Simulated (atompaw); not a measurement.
Plane-wave convergence, PAW (atompaw) potential for samarium

samarium, PAW, made with atompaw 4.2.0.5 (PBE, scalar-relativistic). Core [Kr] 4d10, reference 4f6 5s2 5p6 5d0 6s0.5 6p0 (charge +1.5). Waves: 5s (bound): rc 2.30 bohr; 6s (bound): rc 3.00 bohr; 5p (bound): rc 2.10 bohr; 6p (bound, empty): rc 2.40 bohr; 5d (bound, empty): rc 3.00 bohr; 5d channel at 0.8 Ry: rc 3.00 bohr; 4f (bound): rc 0.95 bohr; 4f channel at 1.4 Ry: rc 0.95 bohr. Local part: ultrasoft scheme with l = 4 at 0.5 Ry, radius 2.04 bohr. Core correction: smooth core density matched at 2.15 bohr. Augmentation charge: sinc compensation charge, radius 2.50 bohr; PAW radius 3.00 bohr; waves and projectors: custom polynom vanderbiltortho.

The pseudo-atom Hamiltonian at the reference potential is diagonalised in spherical Bessel functions j_l(qr) that vanish at 20 bohr, with q² up to the cutoff. All-electron valence levels (Ry): 5s -3.8895, 6s -0.8137, 5p -2.4138, 6p -0.5580, 5d -0.7584, 4f -0.8834.

**Question.** How do the lowest levels (Ry) of each channel move with the cutoff, and are there ghosts?

**Answer.**

```tsv
cutoff (Ry)	s #1	s #2	p #1	p #2	d #1	d #2	f #1	Σ f·Δε (mRy)
8	-3.8851	-0.8135	-2.3076	-0.5500	-0.7551	-0.2739	-0.1948	4777.7
18	-3.8894	-0.8137	-2.4134	-0.5579	-0.7583	-0.2745	-0.1964	4124.6
35	-3.8895	-0.8137	-2.4138	-0.5580	-0.7583	-0.2745	-0.1974	4115.7
55	-3.8895	-0.8137	-2.4138	-0.5580	-0.7583	-0.2745	-0.2010	4094.0
90	-3.8895	-0.8137	-2.4138	-0.5580	-0.7583	-0.2745	-0.6869	1178.9
140	-3.8895	-0.8137	-2.4138	-0.5580	-0.7583	-0.2745	-0.8750	50.2
230	-3.8895	-0.8137	-2.4138	-0.5580	-0.7583	-0.2745	-0.8827	3.6
400	-3.8895	-0.8137	-2.4138	-0.5580	-0.7583	-0.2745	-0.8833	0.0
```

Result: no extra level below or beside the all-electron valence levels (s, p, d, f tested); 10 mRy is reached at 230 Ry and 1 mRy at over 300 Ry.

Cost: the atompaw run behind this took 8.9 s (wall time) on one thread (processor not recorded).
